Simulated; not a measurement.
Input:
A basis named .json is the Basis Set Exchange file of that set.

Input:
```yaml
crystal:
  periodic: [false, false, false]
  atoms:
    - {symbol: Y, position_ang: [-0.00000000, -0.00000000, -1.60697486]}
    - {symbol: I, position_ang: [0.00000000, 0.00000000, 1.18249094]}
basis:
  gaussian:
    orbitals: def2-TZVPPD.json
total_charge: -1
magnetization: {spin_polarized: true, initial_magnetization: 1}
correlation: {method: ccsd_t, electrons: outside_noble_gas}
```

What final total energy does it print?

-334.82278 Eh (CCSD(T)/def2-TZVPPD). The basis has 115 functions.

This state (charge -1, doublet) is run at the relaxed geometry of the species with charge 0 and multiplicity 1.

The determinant is spin-contaminated: <S^2> is 1.23 against 0.75 for a pure state. It is a saddle point of the unrestricted Hartree-Fock energy; the lower, stable determinant gives a slightly higher CCSD(T) energy, -334.82226 Eh. The T1 diagnostic is large, 0.075, so a single-reference treatment is doubtful here.
